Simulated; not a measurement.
Initial-state core-level shifts of the fermium ion Fm2+ when its valence configuration changes from [Rn] 5f12. All-electron calculation, scalar-relativistic Kohn-Sham, r2SCAN, spin-unpolarised, spherical densities, finite nucleus; meta-GGA in the generalised Kohn-Sham scheme; Fermi nuclear charge, rms radius 5.89 fm (estimated from 0.836 A^(1/3) + 0.57 fm). Program: a radial shooting solver on a logarithmic mesh with Libxc functionals. Shifts are changes of the shell-averaged eigenvalues in eV (positive: less bound); the change of the density at the nucleus, which sets a Mossbauer isomer shift, is in e/bohr^3, on a base of 1.368e+07.

valence                2p       3p       3d       5d  density at nucleus
5f11 7p1           -9.336   -9.628   -9.626   -9.164                +187
5f11 7s1           -7.658   -7.958   -7.956   -7.485                +636
5f11.5 7s0.5       -3.753   -3.897   -3.896   -3.685                +305
5f9.5 7s0.5 7p2   -23.553  -24.391  -24.390  -22.770                +798
5f11.5 7p0.5       -4.603   -4.742   -4.741   -4.539                 +90
5f10.5 7s0.5 7p1  -13.400  -13.864  -13.862  -13.074                +530
5f8.5 7s0.5 7p3   -34.175  -35.438  -35.439  -32.720               +1100
5f10 7p2          -19.204  -19.845  -19.843  -18.673                +410
5f11 6d1           -5.908   -6.237   -6.229   -5.725                +166

Timing: 10 timed runs behind this took 0.2 to 0.23 s of wall time each (median 0.22 s), on one thread (processor not recorded).
